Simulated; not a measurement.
`B[SiH](O)[SiH3]` + silanol → `O[SiH]([SiH3])O[SiH3]` + BH₃ at 400 K and 1 bar (cleavage of the Si–B bond).

Computed with an electronic-structure code on PBE0-D4/def2-TZVP structures; ΔE is electronic, products minus reactants. CCSD(T)/CBS is the MP2 limit (def2-TZVPP, def2-QZVPP) plus CCSD(T) − MP2 in def2-TZVPP, frozen cores. This one scheme is used for every species. Each species was taken in one conformer, which may not be the lowest.

| species | CCSD(T)/CBS energy (Eh) | H − E (kJ/mol) | S (J/(mol·K)) |
| --- | --- | --- | --- |
| `B[SiH](O)[SiH3]` | -682.33266 | 215.1 | 401.8 |
| `O[SiH3]` | -366.69042 | 120.0 | 276.4 |
| `O[SiH]([SiH3])O[SiH3]` | -1022.52413 | 249.8 | 467.3 |
| BH₃ | -26.55200 | 82.6 | 199.4 |

H − E and S are ideal-gas, rigid-rotor, harmonic terms from PBE0-D4/def2-TZVP, for one conformer and one mirror image of each species. 1 Eh = 2625.50 kJ/mol, R = 8.31446 J/(mol·K).

By hand: ΔE, ΔH, ΔS and ΔG.

ΔE = (-1022.52413) + (-26.55200) − (-682.33266) − (-366.69042) = -0.05305 Eh = -139.3 kJ/mol. Δ(H − E) = 249.8 + 82.6 − 215.1 − 120.0 = -2.7, so ΔH = -142.0 kJ/mol. ΔS = 467.3 + 199.4 − 401.8 − 276.4 = -11.5 J/(mol·K). ΔG = -142.0 − 400 × (-11.5)/1000 = -137.4 kJ/mol.

By hand: the equilibrium constant, and the temperature at which ΔG would vanish if ΔH and ΔS stayed fixed.

log₁₀ K = −ΔG/(RT ln 10) = 17.9. ΔG = 0 at ΔH/ΔS = 12348 K, far beyond where these terms or the molecules hold.

The number of gas molecules stays the same, so ΔS is small and ΔH decides. A doubt of 5 kJ/mol in ΔE shifts log₁₀ K by 0.7 here. Other conformers and mirror images would add mixing entropy, several J/(mol·K) or more a flexible species. Modes under 60 cm⁻¹, often nearly free rotors, make the harmonic entropy too high. These are equilibria of isolated gas molecules and say nothing of rates. Largest T1 diagnostic: 0.014 (customary marks: 0.02 for closed shells, 0.045 for open ones).

Wall-clock times of runs on species here (4 to 13 atoms): PBE0-D4/def2-TZVPP single point (4 runs), 0.45 to 10 s each on 2 threads; CCSD(T)/def2-TZVPP single point (4 runs), 0.85 s to 8.5 min each on 2 threads, plus one NVIDIA H100 GPU for one of the runs; MP2/def2-QZVPP single point (3 runs), 4.3 to 29 s each on 2 threads, plus one NVIDIA H100 GPU for one of the runs; PBE0-D4/def2-TZVP vibrational analysis (4 runs), 3.5 s to 2.7 min each on 2 threads, plus one NVIDIA H100 GPU for one of the runs. The processor was Arm Neoverse V2 (where recorded). Some hosts and some GPUs were shared, and the program was a development build.
